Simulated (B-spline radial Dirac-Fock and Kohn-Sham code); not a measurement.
# Photoemission from Bh at 6800 eV, detector at θ = 54.7°, φ = 0°

System: atomic bohrium, configuration [Rn] 5f14 6d5 7s2 (predicted ground configuration). The computed values come from a radial finite-basis atomic code: Dirac-Hartree-Slater photoionisation with a Latter tail; cross sections with all multipoles, angular parameters from the dipole term and its interference with E2. Thresholds are orbital energies of the model. For linearly polarised light dσ/dΩ = σ/(4π) [1 + β P₂(cos θ) + (δ + γ cos²θ) sin θ cos φ], with θ from the polarisation vector and φ the angle between the beam and the projection of the electron momentum on the plane normal to the polarisation. The dipole factor is 1 + βP₂ and the non-dipole term is the rest of the bracket. Open shells are filled statistically over j.

| subshell | threshold (eV) | σ (kb) | β | γ | δ | dipole factor | non-dipole term | dσ/dΩ (kb/sr) |
| --- | --- | --- | --- | --- | --- | --- | --- | --- |
| 3p3/2 | 6507.9 | 43.7 | 0.44 | 0.18 | 0.234 | 1.000 | +0.241 | 4.32 |
| 3d3/2 | 5802.9 | 70.3 | 0.65 | -0.41 | -0.039 | 1.001 | -0.144 | 4.79 |
| 3d5/2 | 5435.1 | 91.3 | 0.99 | -0.40 | -0.008 | 1.001 | -0.115 | 6.44 |
| 4s | 2505.9 | 3.66 | 1.41 | 0.95 | -0.007 | 1.001 | +0.253 | 0.365 |
| 4p1/2 | 2291.1 | 4.64 | 1.60 | 0.34 | -0.029 | 1.001 | +0.070 | 0.395 |
| 4p3/2 | 1720.8 | 12.9 | 1.53 | -0.02 | 0.002 | 1.001 | -0.004 | 1.02 |
| 4d3/2 | 1381.1 | 13.5 | 1.35 | 0.13 | 0.069 | 1.001 | +0.091 | 1.18 |
| 4d5/2 | 1284.1 | 17.7 | 1.38 | 0.29 | 0.056 | 1.001 | +0.125 | 1.59 |
| 4f5/2 | 835.7 | 6.32 | 1.05 | 0.98 | 0.217 | 1.001 | +0.445 | 0.727 |
| 4f7/2 | 807.5 | 7.58 | 1.01 | 1.03 | 0.220 | 1.001 | +0.462 | 0.882 |
| 5s | 620.2 | 1.19 | 1.47 | 0.65 | -0.011 | 1.001 | +0.169 | 0.111 |
| 5p1/2 | 526.2 | 1.44 | 1.69 | 0.14 | -0.028 | 1.001 | +0.015 | 0.116 |
| 5p3/2 | 368.4 | 3.56 | 1.61 | -0.04 | 0.006 | 1.001 | -0.007 | 0.282 |
| 5d3/2 | 229.9 | 3.11 | 1.43 | 0.24 | 0.069 | 1.001 | +0.123 | 0.278 |
| 5d5/2 | 206.8 | 3.99 | 1.41 | 0.41 | 0.055 | 1.001 | +0.156 | 0.367 |
| 5f5/2 | 46.61 | 1.03 | 1.06 | 1.03 | 0.207 | 1.001 | +0.449 | 0.119 |
| 5f7/2 | 42.24 | 1.22 | 1.01 | 1.08 | 0.210 | 1.001 | +0.466 | 0.142 |
| 6s | 103.3 | 0.276 | 1.48 | 0.58 | -0.011 | 1.001 | +0.150 | 0.0253 |
| 6p1/2 | 71.61 | 0.292 | 1.71 | 0.11 | -0.027 | 1.002 | +0.007 | 0.0235 |
| 6p3/2 | 42.37 | 0.612 | 1.63 | -0.04 | 0.007 | 1.001 | -0.006 | 0.0485 |
| 6d3/2 | 8.26 | 0.136 | 1.44 | 0.27 | 0.068 | 1.001 | +0.128 | 0.0122 |
| 6d5/2 | 6.35 | 0.154 | 1.41 | 0.43 | 0.055 | 1.001 | +0.161 | 0.0143 |
| 7s | 9.20 | 0.0301 | 1.49 | 0.57 | -0.011 | 1.001 | +0.147 | 0.00275 |
